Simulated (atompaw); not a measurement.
**Pseudopotential generation for holmium: PAW (atompaw), PBEsol, scalar-relativistic.**

atompaw 4.2.0.5 was run on this input:

```
Ho 67
GGA-PBESOL scalarrelativistic loggrid 2001 logderivrange -6 5 276
6 6 5 4 0 0
6 0 1
6 1 0
5 2 0
4 3 11
0 0 0
c
c
c
c
v
v
c
c
c
v
v
c
c
v
v
3
3.00 2.70 2.80 2.00
n
n
y
0.05
n
y
-0.35
n
custom rrkj gramschmidtortho besselshape
bessel
2.30
2.05
2.30
3.00
3.00
3.00
1.40
1.40
PWSCFOUT
UPFDX 0.0125d0 UPFXMIN -7.d0 UPFZMESH 67.d0
END
```

Command:

```bash
atompaw < Ho.input > Ho.log
```

Resulting log (summary file):

```
Completed calculations for Ho (AE)

 Exchange-correlation type: GGA, Perdew-Burke-Ernzerhof modified (PBEsol)

 Radial integration grid is logarithmic
 r0 =   1.0133651E-04 h =   6.7895459E-03   n =      2001 rmax =   8.0000000E+01

 Scalar relativistic calculation

 AEatom converged in  45 iterations
   nz     =  67.00
   delta  =       3.324372723356E-17

 All Electron Orbital energies:
  n  l      occupancy      energy
  1  0      2.0000000E+00 -4.0780888E+03
  2  0      2.0000000E+00 -6.8254294E+02
  3  0      2.0000000E+00 -1.5279422E+02
  4  0      2.0000000E+00 -3.0542818E+01
  5  0      2.0000000E+00 -4.1902545E+00
  6  0      1.0000000E+00 -6.5712979E-01
  2  1      6.0000000E+00 -6.0476595E+02
  3  1      6.0000000E+00 -1.2903177E+02
  4  1      6.0000000E+00 -2.2723409E+01
  5  1      6.0000000E+00 -2.3867927E+00
  6  1      0.0000000E+00 -3.9785128E-01
  3  2      1.0000000E+01 -9.8880815E+01
  4  2      1.0000000E+01 -1.2166676E+01
  5  2      0.0000000E+00 -4.9844044E-01
  4  3      1.1000000E+01 -7.1342769E-01

 Total energy
   Total                    :   -25224.03022435790626

 ---
 Completed calculations for Ho (SC)

 Exchange-correlation type: GGA, Perdew-Burke-Ernzerhof modified (PBEsol)

 Radial integration grid is logarithmic
 r0 =   1.0133651E-04 h =   6.7895459E-03   n =      2001 rmax =   8.0000000E+01

 Scalar relativistic calculation

 SCatom converged in   1 iterations
   nz     =  67.00
   delta  =       3.010083905112E-17

 Valence Electron Orbital energies:
  n  l      occupancy      energy
   5  0      2.0000000E+00 -4.1902545E+00
   6  0      1.0000000E+00 -6.5712979E-01
   5  1      6.0000000E+00 -2.3867927E+00
   6  1      0.0000000E+00 -3.9785128E-01
   5  2      0.0000000E+00 -4.9844044E-01
   4  3      1.1000000E+01 -7.1342769E-01

 Total energy
   Total                    :   -25224.03022435617095
   Valence                  :     -820.97543184520498

 PAW parameters:
       lmax =            3
         rc =    3.0121183536756688
        irc =         1518
   rc_shape =    2.7020399064206582
    rc_vloc =    2.8143906730021353
    rc_core =    2.0042179463460976
   Vloc: truncated form - Vps(r)=A.sin(qr)/r for r<rc
   Projector type: RRKJ pseudization + Gram-Schmidt ortho.
   Bessel compensation charge shape zeroed at   2.7020E+00

 Number of basis functions     8
 No.   n  nodes  l      Energy         Cp coeff         Occ
  1    5    4    0   -0.4190255E+01  0.1000000E+01  0.2000000E+01
  2    6    5    0   -0.6571298E+00  0.5490837E+00  0.1000000E+01
  3    5    3    1   -0.2386793E+01  0.1000000E+01  0.6000000E+01
  4    6    4    1   -0.3978513E+00  0.9264053E+00  0.0000000E+00
  5    5    2    2   -0.4984404E+00  0.1000000E+01  0.0000000E+00
  6  999    3    2    0.5000000E-01  0.2543306E-01  0.0000000E+00
  7    4    0    3   -0.7134277E+00  0.1000000E+01  0.1100000E+02
  8  999    1    3   -0.3500000E+00  0.4523403E-01  0.0000000E+00

 Eigenvalues of overlap operator (in the basis of projectors):
    1        1.70256853E-02
    2        2.49903814E-01
    3        6.79981696E-01
    4        1.07125754E+00
    5        4.11015103E+00
    6        4.73495716E+00
    7        2.40558293E+01
    8        1.35447826E+02

 Orbital leakage outside PAW augmentation regions
   orb  is_core?  %out_of_sphere
   1 0    T           0.00
   2 0    T          -0.00
   3 0    T           0.00
   4 0    T           0.00
   5 0    F           0.19
   6 0    F          68.33
   2 1    T          -0.00
   3 1    T           0.00
   4 1    T           0.00
   5 1    F           1.50
   6 1    F          88.69
   3 2    T           0.00
   4 2    T           0.00
   5 2    F          35.65
   4 3    F           0.68

 Summary of PAW energies
   Total valence energy     :   -820.97543197220739
   Smooth energy            :     87.59317416051292
   One center               :   -908.56860613272033
   Smooth kinetic           :     73.12997255880678
   Vloc energy              :     26.01805969110325
   Smooth exch-corr         :    -15.43818082861712
   One-center xc            :   -516.54384352223553
```

The run took about 18 s on one core of a shared server CPU.
